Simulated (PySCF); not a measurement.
H6Al2, singlet, geometry from GFN2-xTB (such geometries of metal compounds can be far from the true shape); MP2/3-21G run with PySCF.

A correct input:

PySCF was given this input:
```python
from pyscf import gto, scf, mp

mol = gto.Mole()
mol.atom = '''
    Al    1.29340803    0.00694438    0.06286615
    Al   -1.29170476   -0.00745144   -0.09136742
    H     0.02796464    1.16227899   -0.57720055
    H     1.13410454    0.03414778    1.60881325
    H     2.68228510    0.00053968   -0.63718582
    H     0.03849372   -1.18206371   -0.53486313
    H    -1.31765234    0.02049459    1.46253600
    H    -2.58733821   -0.02880547   -0.95158324
'''
mol.basis = '3-21g'
mol.verbose = 4
mol.build()

mf = scf.RHF(mol)
mf.kernel()

pt = mp.MP2(mf)
pt.kernel()
print('E(MP2) = %.10f' % pt.e_tot)
```

It converges to -484.68333 Eh.

Edit:
```diff
 mf = scf.RHF(mol)
-mf.kernel()
```

**Question.** Predict the outcome of the edited job.

**Answer.** The SCF wasn't run ahead of the correlated step. The program accepts it and gives the same energy as the correct input, -484.68333 Eh, so here the slip does no harm.

Edit:
```diff
-    H     0.03849372   -1.18206371   -0.53486313
```

**Question.** Predict the outcome of the edited job.

**Answer.** The line of atom 6 (H) was lost. The program stops before any SCF cycle: `RuntimeError: Electron number 31 and spin 0 are not consistent`.

Edit:
```diff
-    H     0.03849372   -1.18206371   -0.53486313
+H     0,03849372   -1.18206371   -0.53486313
```

**Question.** Predict the outcome of the edited job.

**Answer.** A coordinate of atom 6 has a decimal comma. The run doesn't converge: `SCF not converged.`.

Edit:
```diff
-    H     1.13410454    0.03414778    1.60881325
+H     1.26951251    0.01102489    0.29475821
```

**Question.** Predict the outcome of the edited job.

**Answer.** Atom 4 was placed far too close to atom 1. The run ends without an error, but with the wrong result: -474.99246 Eh against -484.68333 Eh for the correct input (9.69 Eh). Signs: nuclear repulsion 103.71 Eh in place of 78.03 Eh; MP2 correlation energy -0.1066 Eh in place of -0.0995 Eh.

Edit:
```diff
 mf = scf.RHF(mol)
+mf.max_cycle = 2
 mf.kernel()
```

**Question.** What does the program do after this edit?

**Answer.** The correlated step ran on an unconverged SCF. The run doesn't converge: `SCF not converged.`.
